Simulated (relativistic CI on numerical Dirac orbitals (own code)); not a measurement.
## Calculated levels, Rf XLIX

These numbers are calculated, not measured: Dirac-Coulomb-Breit CI, KLI orbitals optimised for each configuration, model QED (radiative potential, 1s self-energy scaled to tabulated hydrogen-like ionisation energies), unscaled Slater integrals (own radial code, finite nucleus).

Configuration list (outside the closed core [Ar] 3d10): 4s2 4p6 4d10 4f10, 4s2 4p6 4d9 4f11, 4s2 4p6 4d10 4f9 5s, 4s2 4p6 4d8 4f12, 4s2 4p5 4d10 4f11, 4s2 4p6 4d10 4f8 5s2, 4s2 4p4 4d10 4f12, 4s 4p6 4d10 4f11, 4s2 4p5 4d9 4f12, 4p6 4d10 4f12, 4s 4p6 4d9 4f12. Levels of other configurations are missing.

The lowest level is 4s2 4p6 4d10 4f10 5I_8, with 52 % of that term; Hund's rules for 4s2 4p6 4d10 4f10 give 5I with J = 8, in agreement.

```
No.      Configuration  Term   J  E (cm⁻¹)   %  Next component (%)   jj configuration (%)
  1  4s2 4p6 4d10 4f10    5I   8         0  52               38 3K           4f7/2^4 (96)
  2  4s2 4p6 4d10 4f10    3G   5     58119  47               18 5F           4f7/2^4 (97)
  3  4s2 4p6 4d10 4f10    3D   2     66551  29               23 3P           4f7/2^4 (99)
  4  4s2 4p6 4d10 4f10    3H   6     98471  48               25 5G           4f7/2^4 (91)
  5  4s2 4p6 4d10 4f10    3F   4    112979  50               17 5F           4f7/2^4 (93)
  6  4s2 4p6 4d10 4f10    3F   4    120595  37               25 1G           4f7/2^4 (95)
  7  4s2 4p6 4d10 4f10    1D   2    166841  28               22 3P           4f7/2^4 (89)
  8  4s2 4p6 4d10 4f10    5I   7    193175  74               22 3K   4f5/2^5 4f7/2^5 (97)
  9  4s2 4p6 4d10 4f10    5I   8    226115  38               24 1L   4f5/2^5 4f7/2^5 (94)
 10  4s2 4p6 4d10 4f10    5F   5    247941  37               26 3H   4f5/2^5 4f7/2^5 (96)
 11  4s2 4p6 4d10 4f10    3G   4    250783  38               26 5F   4f5/2^5 4f7/2^5 (98)
 12  4s2 4p6 4d10 4f10    3P   0    254283  55               24 1S           4f7/2^4 (84)
 13  4s2 4p6 4d10 4f10    5G   6    256288  41               29 3H   4f5/2^5 4f7/2^5 (93)
 14  4s2 4p6 4d10 4f10    5F   3    261953  41               31 3D   4f5/2^5 4f7/2^5 (98)
 15  4s2 4p6 4d10 4f10    3D   1    262355  53               26 5F   4f5/2^5 4f7/2^5 (99)
 16  4s2 4p6 4d10 4f10    3L   9    264646  79               21 3M  4f5/2^5 4f7/2^5 (100)
 17  4s2 4p6 4d10 4f10    5S   2    264858  36               30 3F   4f5/2^5 4f7/2^5 (97)
 18  4s2 4p6 4d10 4f10    5G   5    282311  48               23 5F   4f5/2^5 4f7/2^5 (93)
 19  4s2 4p6 4d10 4f10    3I   7    285741  49               21 3K   4f5/2^5 4f7/2^5 (97)
 20  4s2 4p6 4d10 4f10    3M  10    294083  83               17 1N   4f5/2^5 4f7/2^5 (98)
 21  4s2 4p6 4d10 4f10    3F   3    296487  44               28 5G   4f5/2^5 4f7/2^5 (97)
 22  4s2 4p6 4d10 4f10    5D   4    296543  31               18 1G   4f5/2^5 4f7/2^5 (94)
 23  4s2 4p6 4d10 4f10    1I   6    313096  32               29 3H   4f5/2^5 4f7/2^5 (96)
 24  4s2 4p6 4d10 4f10    3G   5    318785  28               24 3H   4f5/2^5 4f7/2^5 (95)
 25  4s2 4p6 4d10 4f10    5D   3    326471  41               35 3F   4f5/2^5 4f7/2^5 (96)
 26  4s2 4p6 4d10 4f10    3H   4    330390  35               31 1G   4f5/2^5 4f7/2^5 (97)
 27  4s2 4p6 4d10 4f10    3H   6    331696  27               26 3I   4f5/2^5 4f7/2^5 (90)
 28  4s2 4p6 4d10 4f10    1D   2    332313  30               20 3P   4f5/2^5 4f7/2^5 (91)
 29  4s2 4p6 4d10 4f10    1L   8    342412  40               38 3K   4f5/2^5 4f7/2^5 (94)
 30  4s2 4p6 4d10 4f10    1K   7    361360  38               32 3K   4f5/2^5 4f7/2^5 (95)
```

Energies count from the lowest computed level. Filled j subshells are mostly left out of the jj labels.

The mean weight of the leading LS term, summed over parents, in these 30 levels is 44 %, and that of the leading jj configuration (from the same eigenvectors) 95 %, so jj coupling describes them better and the LS labels are nominal.

At this charge energies of transitions that change n are usually good to better than 1 %, and those within a shell (Δn = 0) to a few per cent.

LS names give the leading component of a level, which can be under half, so a name can repeat, a term be missing and a line seem to break the LS rules.

The run behind this took 1.6 s (wall time) on one thread (processor not recorded).
